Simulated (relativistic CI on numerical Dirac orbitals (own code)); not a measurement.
## Radial parameters of Es IV

Computed by Dirac-Coulomb-Breit CI, orbitals from a KLI potential per configuration, model QED (radiative potential, 1s self-energy scaled to tabulated hydrogen-like ionisation energies), valence Slater integrals scaled by 0.85, P86 correlation energy added to each configuration (own radial code, finite nucleus).

Slater integrals F^k, G^k are unscaled and averaged over j, outside the closed core [Xe] 4f14 5d10 6s2; ζ comes from projecting the Hamiltonian with its Breit term on Σ l·s of the shell.

- 5f10 6p6: F^2(5f,5f) = 90445, F^4(5f,5f) = 59019, F^6(5f,5f) = 43320, ζ(5f) = 3968.5 cm⁻¹; <r>(5f) = 1.097, <r^2>(5f) = 1.452 (bohr units).
- 5f9 6p6 7s: F^2(5f,5f) = 93871, F^4(5f,5f) = 61523, F^6(5f,5f) = 45256, ζ(5f) = 4192.1, G^3(5f,7s) = 5032.7 cm⁻¹; <r>(5f) = 1.063, <r^2>(5f) = 1.351, <r>(7s) = 2.944, <r^2>(7s) = 9.618 (bohr units).
- 5f9 6p6 7p: F^2(5f,5f) = 94144, F^4(5f,5f) = 61723, F^6(5f,5f) = 45409, ζ(5f) = 4188.2, F^2(5f,7p) = 12971, G^2(5f,7p) = 3369.6, G^4(5f,7p) = 3064.4, ζ(7p) = 11722 cm⁻¹; <r>(5f) = 1.06, <r^2>(5f) = 1.341, <r>(7p) = 3.672, <r^2>(7p) = 14.97 (bohr units).

Correlation outside the listed configurations is missing or only estimated: errors of thousands of cm⁻¹ between configurations and terms are usual at this charge. Rates and lifetimes follow the computed energies and can be off by large factors. The fine structure of a lone outer electron comes out too small, for d and f at times inverted, and misplaced configurations move strength between like terms.

Averages of the first 5 configurations, taken without configuration mixing, which lowers the lowest level and can move excited configurations by several eV; other configurations of the list can lie among them:

```tsv
Configuration	Parity	States	Average energy above the lowest level (eV)
5f10 6p6	even	1001	6.0
5f9 6p6 7s	odd	4004	16.8
5f9 6p6 7p	even	12012	23.9
5f12 6p4	even	1365	52.3
5f9 6p6 8s	odd	4004	30.7
```

Time and hardware: the calculation behind this took 2 s on one thread (processor not recorded).
